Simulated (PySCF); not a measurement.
Compound: C₆H₈BrF.
SMILES with atom numbers: `[CH2:1]=[CH:2][C@H:3]1[CH2:4][C@:5]([F:6])([Br:7])[CH2:8]1` (hydrogens: H9, H10 on C1; H11 on C2; H12 on C3; H13, H14 on C4; H15, H16 on C8)

Torsions of this conformer, `[CH2:1]=[CH:2][C@H:3]1[CH2:4][C@:5]([F:6])([Br:7])[CH2:8]1`: C1–C2–C3–C4 128°.

The closed-shell ground state was solved at several levels (PySCF, density fitting, gas phase). Isolated species at its GFN2-xTB geometry (one conformer only). Relativistic effects, spin–orbit coupling among them, are left out although an element past zinc is present.

| level | basis functions | total energy (Eh) | HOMO (eV) | LUMO (eV) | gap (eV) | dipole (D) |
| --- | --- | --- | --- | --- | --- | --- |
| B3LYP/pcJ-1 (pcSseg-1 on Br) | 310 | -2907.1765 | -7.42 | -0.57 | 6.85 | 2.39 |
| CAM-B3LYP/def2-SVPD | 248 | -2906.8341 | -9.06 | 0.45 | 9.51 | 2.53 |

(1) Estimate the row for PBE0/pcSseg-1, a basis of 200 functions; the other rows only guide the guess.

(2) Over all these levels, which gives the widest orbital gap and which the narrowest?

(3) How far do the dipole and the HOMO energy spread over the levels?

Results:

(1) Total energy -2906.4187 Eh, HOMO -7.70 eV, LUMO -0.37 eV, gap 7.33 eV, dipole 2.46 D.

(2) CAM-B3LYP/def2-SVPD (range-separated hybrid) has the widest, 9.51 eV, and B3LYP/pcJ-1 (pcSseg-1 on Br) (global hybrid, 20 % exact exchange) the narrowest, 6.85 eV. Functional and basis both differ between the two, so the spread mixes both effects.

(3) The dipole runs from 2.39 to 2.53 D (mean 2.46 D) and the HOMO from -9.06 to -7.42 eV.

Run times: 3 timed runs behind this (inputs of 16 atoms) took 34 s to 1.7 min of wall time each, on one thread of Intel Xeon Platinum 8581C or Intel Xeon at 2.6 GHz. Among them: PBE0/pcSseg-1 NMR shielding, 34 s; TDDFT CAM-B3LYP/def2-SVPD, 65 s. The times give a sense of scale, and aren't a controlled comparison. The hosts were shared, so the times are rough.
